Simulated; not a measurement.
Reactions of GeH7NO2Si (`O[SiH](O)[NH][GeH3]`).

Computed with an electronic-structure code on PBE0-D4/def2-TZVP structures; ΔE is electronic, products minus reactants. CCSD(T)/CBS is the MP2 limit (def2-TZVPP, def2-QZVPP) plus CCSD(T) − MP2 in def2-TZVPP, frozen cores. This one scheme is used for every species. Functionals use def2-TZVPP. For Ge outer-core shells are correlated without core-valence functions, which leaves a few kJ/mol of doubt a bond. Scalar relativity is left out up to krypton. One conformer a species, not always the lowest.

| reaction | ωB97M-V (kcal/mol) | CCSD/CBS(def2) (kcal/mol) | B2PLYP (kcal/mol) | HF/CBS(def2) (kcal/mol) | CCSD(T)/CBS(def2) (kcal/mol) |
| --- | --- | --- | --- | --- | --- |
| `O[SiH](O)[NH][GeH3]` + `OC(F)(Cl)Cl` → `O[SiH](F)[NH][GeH3]` + `OC(O)(Cl)Cl` | -11.9 | -13.2 | -12.4 | -12.8 | -13.1 |
| `O[SiH](O)[NH][GeH3]` + `O[SiH2]O` → `O[SiH2][O][GeH3]` + `N[SiH](O)O` | -6.2 | -6.1 | -7.0 | -8.8 | -5.9 |
| `O[SiH](O)[NH][GeH3]` + H₂O → `O[SiH](O)O` + `[NH2][GeH3]` | -8.6 | -7.9 | -9.8 | -11.1 | -7.5 |
| `O[SiH](O)[NH][GeH3]` + `CC#CS` → `CC#C[S][GeH3]` + `N[SiH](O)O` | -9.5 | -9.0 | -9.9 | -7.9 | -9.4 |
| `O[SiH](O)[NH][GeH3]` + `N[Si](F)(F)F` → `O[SiH](O)N[Si](F)(F)F` + `[NH2][GeH3]` | 0.0 | 0.6 | 0.2 | 0.8 | 0.5 |
| `O[SiH](O)[NH][GeH3]` + `CN[SiH3]` → `CN([SiH3])[SiH](O)O` + `[NH2][GeH3]` | 1.5 | 2.1 | 2.2 | 4.3 | 1.5 |
| `O[SiH](O)[NH][GeH3]` + `F[SiH2]O[SiH2][SiH3]` → `O[SiH](O)O[SiH2]F` + `[SiH3][SiH2][NH][GeH3]` | -1.4 | -1.7 | -1.9 | -2.3 | -1.7 |
| `O[SiH](O)[NH][GeH3]` + `[OH][GeH2][O][SiH3]` → `[OH][GeH2][O][SiH](O)O` + `[SiH3][NH][GeH3]` | -3.2 | -2.8 | -2.7 | -2.0 | -2.9 |
| `O[SiH](O)[NH][GeH3]` + `OCS[SiH3]` → `O[SiH](O)S[SiH3]` + `OC[NH][GeH3]` | 2.2 | 2.6 | 2.6 | 3.2 | 2.6 |
| `O[SiH](O)[NH][GeH3]` + `CN[SiH2]F` → `C[N]([GeH3])[SiH2]F` + `N[SiH](O)O` | 0.9 | 0.7 | 1.0 | 3.1 | 0.3 |

Largest T1 diagnostic: 0.012, for `F[SiH2]O[SiH2][SiH3]`.

Wall-clock times of runs on species here (3 to 15 atoms): PBE0-D4/def2-TZVPP single point (27 runs), 0.2 to 11 s each on 2 to 4 threads, plus one NVIDIA H100 GPU for 5 of the runs; PBE0-D4/def2-TZVP vibrational analysis (20 runs), 0.8 s to 4.2 min each on 2 to 4 threads, plus one NVIDIA H100 GPU for 3 of the runs. They ran on various AMD EPYC, Arm Neoverse and Intel Xeon processors (where recorded). Some hosts and some GPUs were shared, and the program was a development build.
